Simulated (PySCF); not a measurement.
This PySCF input asks for the NMR shieldings of `C=C[CH2][GeH2][CH3]`, C4H10Ge; the geometry comes from GFN2-xTB.

```python
import basis_set_exchange as bse
import numpy as np
from pyscf import gto, dft
from pyscf.prop import nmr

atoms = """
C     2.257608    0.919633    0.704515
C     1.160590    0.945090   -0.031389
C     0.747083   -0.128317   -0.971415
Ge   -0.759665   -1.193289   -0.214596
C    -2.241848   -0.035386    0.367563
H     2.957591    0.101704    0.646354
H     2.506905    1.714803    1.386638
H     0.477098    1.781973    0.047995
H     1.583263   -0.793821   -1.185810
H     0.409713    0.308576   -1.913516
H    -1.246389   -2.177800   -1.251230
H    -0.268212   -2.015287    0.947591
H    -3.079816   -0.623198    0.732103
H    -1.915027    0.622017    1.169527
H    -2.593308    0.581290   -0.456241
"""
names = dict.fromkeys(["C", "Ge", "H"], "pcSseg-1")
basis = {el: gto.basis.parse(bse.get_basis(n, elements=[el], fmt="nwchem")) for el, n in names.items()}
mol = gto.M(atom=atoms, basis=basis, charge=0, verbose=0)
mf = dft.RKS(mol, xc="PBE0")
mf.grids.level = 2
mf.grids.alignment = dft.numint.BLKSIZE   # the property module wants whole blocks of grid points
mf.conv_tol = 1e-9
mf.kernel()

calc = nmr.RKS(mf)   # GIAO
C = mf.mo_coeff
Co = C[:, mf.mo_occ > 0]
resp = mf.gen_response(singlet=True, hermi=2)
def vind(x):   # induced exchange potential for any number of trial vectors
    d = np.einsum("pi,xij,qj->xpq", C, 2 * x.reshape(-1, C.shape[1], Co.shape[1]), Co, optimize=True)
    return np.einsum("xpq,pi,qj->xij", resp(d - d.transpose(0, 2, 1)), C, Co, optimize=True).ravel()
mo1, _ = nmr.rhf.solve_mo1(calc, with_cphf=vind)
sigma = calc.kernel(mo1)
for i, s in enumerate(sigma):   # ppm
    print("%2d %-2s %9.2f" % (i, mol.atom_pure_symbol(i), np.trace(s) / 3))
```

Task: Give the expected output.

Result: 
```
 0 C      67.78
 1 C      42.79
 2 C     162.68
 3 Ge   1464.84
 4 C     195.49
 5 H      26.40
 6 H      26.55
 7 H      25.51
 8 H      29.74
 9 H      29.82
10 H      27.59
11 H      27.94
12 H      31.45
13 H      31.23
14 H      31.52
```

These numbers come from an equivalent density-fitted implementation of the same equations, which agrees with the script to about 0.01 ppm for H and up to a few tenths of a ppm for heavy atoms, so last digits may differ.

Relativistic effects, spin–orbit coupling among them, are left out; they matter for Ge and for the light atoms bonded to it.

Size and cost of the density-fitted run: 159 basis functions, 24 s wall time on 1 thread of an AMD EPYC 7B13, shared host; peak memory 0.83 GiB.
